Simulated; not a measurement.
The numbers below are computed, except where a source is named.
All-electron atom: Bk2+ in [Rn] 5f9. Level of theory: Dirac Kohn-Sham, B86b exchange with PBE correlation, spin-unpolarised, spherical densities, finite nucleus; open shells fill j = l - 1/2 first; Fermi nuclear charge, rms radius 5.82 fm (estimated from 0.836 A^(1/3) + 0.57 fm) (a radial shooting solver on a logarithmic mesh with Libxc functionals).

Normalised radial functions P(r) = r R(r) (large component), r in bohr:

r	6p1/2	5f5/2	5f7/2
0.002247	0.0306	0.0000	0.0000
0.003517	0.0471	0.0000	0.0000
0.005461	0.0724	0.0000	0.0000
0.00848	0.1092	0.0001	0.0001
0.01327	0.1548	0.0006	0.0004
0.02061	0.1851	0.0025	0.0021
0.032	0.1460	0.0106	0.0090
0.05008	-0.0245	0.0403	0.0360
0.07776	-0.2330	0.1262	0.1161
0.1207	-0.1458	0.3035	0.2862
0.189	0.2844	0.4902	0.4740
0.2934	0.1709	0.3615	0.3661
0.4556	-0.4796	-0.2605	-0.2281
0.7131	-0.0673	-0.8895	-0.8563
1.107	0.8714	-0.9079	-0.9024
1.719	0.8002	-0.5488	-0.5660
2.691	0.2543	-0.2184	-0.2385
4.178	0.0273	-0.0541	-0.0645

6p1/2: eigenvalue -47.015 eV, 4 radial nodes at r = 0.0477, 0.142, 0.328, 0.734 bohr, <r> = 1.49 bohr, 90 % of the charge inside 2.15 bohr. 5f5/2: eigenvalue -18.042 eV, 1 radial node at r = 0.390 bohr, <r> = 1.21 bohr, 90 % of the charge inside 1.96 bohr. 5f7/2: eigenvalue -16.584 eV, 1 radial node at r = 0.396 bohr, <r> = 1.25 bohr, 90 % of the charge inside 2.05 bohr.

The calculation behind this took 0.26 s on one thread (processor not recorded).
